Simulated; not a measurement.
Values are calculated unless marked as measured or tabulated.
Q: The dubnium ion Db7+, configuration [Rn] 5f12. Code: a radial shooting solver on a logarithmic mesh with Libxc functionals. Model: scalar-relativistic Kohn-Sham, BLYP, spin-polarised, spherical densities, point nucleus; open shells are filled with parallel spins first (spin-orbit coupling, left out, can overturn this in heavy ions). Some entries of the table are withheld. Estimate them.

orbital,occ.,eigenvalue (eV),r(max) (bohr)
1s down,1,-162489.1,0.006166
1s up,1,-162489.1,0.006166
2s up,1,-32150.31,0.03863
2s down,1,-32150.29,0.03863
2p up,3,-25102.00,0.03476
2p down,3,-25101.99,0.03476
3s up,1,-8522.080,0.1108
3s down,1,-8521.670,0.1108
3p up,3,-6624.569,0.1176
3p down,3,-6624.120,0.1176
3d up,5,-5334.118,0.09689
3d down,5,-5333.757,0.09689
4s up,1,-2409.631,0.2457
4s down,1,-2409.365,0.2457
4p up,3,-1794.937,0.2703
4p down,3,-1794.721,0.2703
4d up,5,-1303.171,0.2727
4d down,5,-1302.927,0.2727
4f up,7,-822.4314,0.2315
4f down,7,-822.0394,0.2315
5s up,1,-653.7967,0.4949
5s down,1,-652.6515,0.4946
5p up,3,-453.4354,0.5600
5p down,3,-452.0117,0.5597
5d up,5,-279.8174,0.6195
5d down,5,-278.2715,0.6191
6s up,1,-176.8874,1.004
6s down,1,-175.7729,1.005
6p up,3,-124.3123,1.202
6p down,3,-123.5587,1.205
5f up,7,(1),0.7120
5f down,5,(2),0.7119

A: 
(1) 5f up eigenvalue (eV): -119.3002
(2) 5f down eigenvalue (eV): -117.8397

The calculation behind this needed 0.48 s (wall time) on one thread (processor not recorded).
